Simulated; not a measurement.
Values are calculated unless marked as measured or tabulated.
All-electron atom: U53+ in [Kr] 4d3. Code: a radial shooting solver on a logarithmic mesh with Libxc functionals. Model: scalar-relativistic Kohn-Sham, PBE, spin-unpolarised, spherical densities, point nucleus.

Normalised radial functions P(r) = r R(r), r in bohr:

```
   r/bohr * 4p (the largest magnitude, 2.06, reaches the edge; | marks zero)
 0.001115                             *
 0.001417                             *
 0.001802                             *
 0.002272                             |*
 0.002888                             |*
 0.003672                             |*
 0.004668                             | *
 0.005886                             |  *
 0.007483                             |   *
 0.009513                             |    *
  0.01209                             |      *
  0.01525                             |        *
  0.01939                             |          *
  0.02465                             |           *
  0.03133                             |           *
  0.03951                             |          *
  0.05023                             |     *
  0.06386                           * |
  0.08118                  *          |
   0.1024            *                |
   0.1301              *              |
   0.1654                         *   |
   0.2103                             |            *
   0.2652                             |                         *
   0.3372                             |                          *
   0.4286                             |                 *
   0.5449                             |      *
   0.6872                             | *
   0.8736                             *
```

4p: eigenvalue -3426.5 eV, 2 radial nodes at r = 0.0601, 0.175 bohr, <r> = 0.308 bohr, 90 % of the charge inside 0.440 bohr.

The run behind this took 0.12 s of wall time on one thread (processor not recorded).
